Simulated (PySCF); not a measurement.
Computed with PySCF with PBE-D3(BJ)/def2-TZVP // r2SCAN-D4/def2-SVP. Isolated molecules, 0 K electronic values unless said otherwise. One relaxed conformer stands for a flexible species; it need not be the lowest. 

Reference species: [Hf(CH3)2(H)2] (neutral, multiplicity 1).

```json
{
 "charge on the central atom (Mulliken)": "0.88 e",
 "HOMO": "-6.49 eV",
 "HOMO–LUMO gap": "4.33 eV",
 "coordination_number": "4"
}
```

Changed species: [Hf(CH3)3(H)] (1 of 4 CH3 replaced by H; the reference has 2 of 4 CH3 replaced by H).

Problem. Give the shifts of the charge on the central atom (Mulliken), HOMO, HOMO–LUMO gap and coordination number.

Solution. the charge on the central atom (Mulliken) rises by 0.15 e, to 1.03 e; the HOMO goes up by 0.23 eV, to -6.26 eV; the HOMO–LUMO gap goes up by 0.26 eV, to 4.59 eV; the coordination number is nearly the same.
